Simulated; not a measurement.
Born–Oppenheimer molecular dynamics of C2H8AlCl (12 atoms, charge 0, multiplicity 1). It starts at the highest image of a converged band, a first-order saddle point between two minima.

All numbers below come from RKS PBE/cc-pVDZ.

```yaml
ensemble: NVE (velocity Verlet)
time_step: 0.5 fs
steps_asked: 200
starting_velocities_drawn_for: 300 K
seed: 9358
```

Frames 1 fs apart, positions in Å, forces in eV/Å.

Velocities at 15.0 fs (Å/ps):

```
Al -0.57 5.80 8.67
C 3.17 2.30 -0.50
H 14.16 -21.73 -2.64
H 3.01 4.16 -1.00
H 16.79 -6.78 31.83
C -7.72 -0.66 -4.15
H 5.52 -1.94 -2.23
H -10.70 10.87 -2.91
H -12.74 -10.35 -0.03
Cl 2.19 -0.93 -4.82
H -14.55 -56.33 -18.59
H -9.17 -60.07 -11.70
```

```xyz
12
Properties=species:S:1:pos:R:3:forces:R:3 time_fs=15.0 energy_less_start_eV=-0.406 T=614
Al -0.084 -0.195 0.117 0.85 0.93 1.49
C 0.101 -0.160 2.186 0.40 0.52 -0.30
H -0.540 -0.836 2.778 -0.39 -0.04 0.09
H 1.138 -0.468 2.469 -0.03 0.13 -0.16
H -0.053 0.865 2.599 0.00 -0.13 -0.08
C 1.578 -0.081 -0.886 0.22 0.44 -0.51
H 2.324 -0.751 -0.436 0.33 -0.27 0.00
H 1.469 -0.310 -1.972 0.12 0.03 0.24
H 2.008 0.968 -0.803 -0.43 -0.62 -0.01
Cl -1.799 0.709 -0.709 -0.79 0.07 -0.31
H -0.466 -2.138 0.500 -0.16 -0.73 -0.71
H -0.396 -1.678 1.138 -0.11 -0.33 0.27
12
Properties=species:S:1:pos:R:3:forces:R:3 time_fs=16.0 energy_less_start_eV=-0.501 T=687
Al -0.084 -0.189 0.125 0.84 0.83 1.50
C 0.104 -0.158 2.185 0.26 0.28 -0.09
H -0.528 -0.858 2.776 -0.27 0.16 -0.05
H 1.141 -0.464 2.467 0.04 0.08 -0.20
H -0.036 0.858 2.631 -0.09 -0.16 -0.16
C 1.571 -0.081 -0.890 0.35 -0.06 -0.24
H 2.331 -0.754 -0.439 0.05 -0.06 -0.18
H 1.459 -0.299 -1.974 0.11 -0.04 0.12
H 1.993 0.955 -0.803 -0.28 -0.24 0.02
Cl -1.797 0.708 -0.714 -0.79 0.07 -0.31
H -0.482 -2.198 0.478 -0.09 -0.39 -0.34
H -0.405 -1.740 1.127 -0.13 -0.47 -0.07
12
Properties=species:S:1:pos:R:3:forces:R:3 time_fs=17.0 energy_less_start_eV=-0.567 T=738
Al -0.084 -0.182 0.135 0.81 0.73 1.46
C 0.107 -0.155 2.184 0.11 0.01 0.13
H -0.518 -0.878 2.773 -0.12 0.37 -0.19
H 1.144 -0.458 2.464 0.11 0.02 -0.22
H -0.020 0.849 2.661 -0.17 -0.16 -0.22
C 1.563 -0.082 -0.895 0.42 -0.66 0.04
H 2.338 -0.757 -0.443 -0.22 0.14 -0.33
H 1.450 -0.288 -1.975 0.09 -0.11 -0.04
H 1.976 0.940 -0.803 -0.07 0.25 0.07
Cl -1.795 0.707 -0.719 -0.79 0.07 -0.30
H -0.498 -2.261 0.453 -0.02 -0.06 0.04
H -0.416 -1.806 1.115 -0.15 -0.61 -0.42
12
Properties=species:S:1:pos:R:3:forces:R:3 time_fs=18.0 energy_less_start_eV=-0.610 T=772
Al -0.084 -0.176 0.145 0.78 0.66 1.38
C 0.111 -0.152 2.184 0.00 -0.22 0.30
H -0.509 -0.895 2.769 -0.01 0.52 -0.30
H 1.148 -0.452 2.458 0.16 -0.04 -0.24
H -0.006 0.838 2.688 -0.25 -0.12 -0.28
C 1.556 -0.083 -0.899 0.42 -1.17 0.25
H 2.344 -0.759 -0.450 -0.39 0.26 -0.42
H 1.441 -0.279 -1.976 0.06 -0.16 -0.19
H 1.958 0.927 -0.802 0.13 0.72 0.12
Cl -1.793 0.706 -0.724 -0.77 0.06 -0.29
H -0.514 -2.325 0.429 0.02 0.15 0.28
H -0.429 -1.878 1.100 -0.16 -0.65 -0.61
12
Properties=species:S:1:pos:R:3:forces:R:3 time_fs=19.0 energy_less_start_eV=-0.656 T=808
Al -0.084 -0.169 0.155 0.75 0.61 1.28
C 0.115 -0.150 2.184 -0.03 -0.40 0.40
H -0.501 -0.906 2.761 0.05 0.57 -0.34
H 1.154 -0.447 2.450 0.18 -0.08 -0.25
H 0.006 0.827 2.713 -0.30 -0.05 -0.31
C 1.549 -0.085 -0.903 0.38 -1.39 0.35
H 2.345 -0.759 -0.461 -0.44 0.29 -0.43
H 1.434 -0.271 -1.980 0.03 -0.19 -0.28
H 1.941 0.921 -0.800 0.24 0.96 0.14
Cl -1.792 0.706 -0.729 -0.74 0.06 -0.27
H -0.530 -2.387 0.406 0.03 0.16 0.26
H -0.443 -1.956 1.079 -0.14 -0.55 -0.55
12
Properties=species:S:1:pos:R:3:forces:R:3 time_fs=20.0 energy_less_start_eV=-0.715 T=853
Al -0.083 -0.162 0.166 0.71 0.59 1.15
C 0.118 -0.147 2.183 0.04 -0.48 0.41
H -0.492 -0.913 2.751 0.03 0.52 -0.30
H 1.162 -0.443 2.439 0.15 -0.11 -0.25
H 0.015 0.815 2.736 -0.34 0.04 -0.33
C 1.543 -0.088 -0.907 0.31 -1.20 0.32
H 2.342 -0.756 -0.477 -0.34 0.21 -0.36
H 1.426 -0.265 -1.985 0.01 -0.18 -0.27
H 1.927 0.924 -0.797 0.22 0.86 0.13
Cl -1.791 0.705 -0.734 -0.71 0.04 -0.25
H -0.546 -2.448 0.387 0.00 0.01 -0.02
H -0.458 -2.040 1.053 -0.08 -0.29 -0.23
12
Properties=species:S:1:pos:R:3:forces:R:3 time_fs=21.0 energy_less_start_eV=-0.768 T=894
Al -0.082 -0.155 0.178 0.66 0.58 0.98
C 0.122 -0.146 2.184 0.20 -0.47 0.35
H -0.482 -0.914 2.737 -0.05 0.35 -0.20
H 1.171 -0.439 2.426 0.09 -0.12 -0.24
H 0.020 0.803 2.755 -0.36 0.13 -0.34
C 1.537 -0.092 -0.911 0.23 -0.66 0.17
H 2.337 -0.752 -0.495 -0.13 0.04 -0.22
H 1.419 -0.260 -1.993 -0.01 -0.14 -0.16
H 1.914 0.935 -0.792 0.10 0.46 0.07
Cl -1.790 0.704 -0.739 -0.67 0.03 -0.22
H -0.562 -2.509 0.367 -0.05 -0.23 -0.46
H -0.474 -2.126 1.025 -0.01 0.03 0.26
12
Properties=species:S:1:pos:R:3:forces:R:3 time_fs=22.0 energy_less_start_eV=-0.800 T=919
Al -0.081 -0.148 0.189 0.60 0.57 0.79
C 0.126 -0.144 2.184 0.42 -0.37 0.25
H -0.474 -0.912 2.722 -0.18 0.11 -0.04
H 1.181 -0.437 2.411 0.00 -0.11 -0.22
H 0.023 0.793 2.771 -0.35 0.20 -0.34
C 1.531 -0.097 -0.915 0.09 0.03 -0.04
H 2.330 -0.746 -0.516 0.16 -0.17 -0.05
H 1.412 -0.257 -2.003 -0.03 -0.09 0.00
H 1.903 0.950 -0.787 -0.06 -0.05 -0.01
Cl -1.789 0.703 -0.744 -0.62 0.01 -0.18
H -0.579 -2.572 0.342 -0.09 -0.37 -0.77
H -0.490 -2.212 0.999 0.05 0.24 0.60
12
Properties=species:S:1:pos:R:3:forces:R:3 time_fs=23.0 energy_less_start_eV=-0.817 T=932
Al -0.079 -0.140 0.201 0.55 0.56 0.57
C 0.130 -0.143 2.185 0.62 -0.23 0.13
H -0.467 -0.909 2.706 -0.32 -0.16 0.13
H 1.191 -0.435 2.394 -0.08 -0.09 -0.18
H 0.022 0.784 2.783 -0.32 0.24 -0.34
C 1.525 -0.101 -0.918 -0.06 0.63 -0.23
H 2.324 -0.743 -0.538 0.43 -0.35 0.11
H 1.404 -0.255 -2.013 -0.05 -0.03 0.17
H 1.890 0.965 -0.782 -0.17 -0.50 -0.09
Cl -1.788 0.702 -0.750 -0.57 -0.01 -0.14
H -0.596 -2.639 0.311 -0.07 -0.28 -0.66
H -0.506 -2.296 0.978 0.05 0.21 0.53
12
Properties=species:S:1:pos:R:3:forces:R:3 time_fs=24.0 energy_less_start_eV=-0.827 T=940
Al -0.078 -0.132 0.214 0.48 0.54 0.33
C 0.135 -0.142 2.186 0.73 -0.10 0.06
H -0.463 -0.908 2.692 -0.40 -0.36 0.24
H 1.200 -0.435 2.375 -0.14 -0.07 -0.12
H 0.018 0.778 2.792 -0.28 0.26 -0.34
C 1.519 -0.105 -0.922 -0.14 0.98 -0.32
H 2.323 -0.742 -0.558 0.56 -0.42 0.20
H 1.396 -0.253 -2.021 -0.07 0.01 0.28
H 1.877 0.975 -0.778 -0.22 -0.79 -0.15
Cl -1.788 0.701 -0.755 -0.51 -0.02 -0.09
H -0.614 -2.708 0.274 -0.01 -0.01 -0.17
H -0.521 -2.377 0.963 -0.01 -0.01 0.07
12
Properties=species:S:1:pos:R:3:forces:R:3 time_fs=25.0 energy_less_start_eV=-0.834 T=945
Al -0.076 -0.124 0.226 0.41 0.52 0.07
C 0.140 -0.141 2.187 0.69 -0.06 0.07
H -0.462 -0.910 2.679 -0.37 -0.42 0.27
H 1.208 -0.435 2.355 -0.17 -0.05 -0.03
H 0.011 0.774 2.799 -0.22 0.23 -0.34
C 1.513 -0.108 -0.926 -0.09 0.98 -0.26
H 2.327 -0.746 -0.577 0.49 -0.34 0.19
H 1.387 -0.251 -2.026 -0.10 0.03 0.31
H 1.861 0.978 -0.775 -0.19 -0.87 -0.18
Cl -1.787 0.701 -0.761 -0.45 -0.04 -0.04
H -0.632 -2.777 0.234 0.06 0.23 0.35
H -0.537 -2.459 0.948 -0.07 -0.22 -0.43
12
Properties=species:S:1:pos:R:3:forces:R:3 time_fs=26.0 energy_less_start_eV=-0.845 T=954
Al -0.074 -0.116 0.238 0.34 0.49 -0.18
C 0.145 -0.140 2.188 0.48 -0.13 0.17
H -0.465 -0.915 2.670 -0.23 -0.33 0.21
H 1.214 -0.435 2.335 -0.15 -0.04 0.07
H 0.002 0.773 2.802 -0.15 0.19 -0.34
C 1.507 -0.111 -0.931 0.07 0.68 -0.09
H 2.335 -0.752 -0.593 0.24 -0.13 0.12
H 1.377 -0.248 -2.029 -0.14 0.03 0.26
H 1.843 0.972 -0.774 -0.09 -0.73 -0.18
Cl -1.787 0.700 -0.766 -0.38 -0.06 0.01
H -0.649 -2.845 0.198 0.10 0.33 0.64
H -0.553 -2.543 0.929 -0.10 -0.30 -0.69
```

Of the whole run (100 fs, mean temperature of the second half 760 K): The conserved energy stayed within 0.075 meV per atom of its start (net change 0.043 meV per atom), so the integration is sound. The system heated up, since it started high on the potential surface and ran downhill. A run of 0.1 ps of so small a system gives no equilibrium averages. The orbitals stay closed-shell, which can raise the energy where a bond breaks towards radicals; this wasn't checked here.

Time of the run: 4.6 min on 2 threads of AMD EPYC 7R13 Processor (Zen 3), with other jobs on the host, peak memory 0.17 GiB.
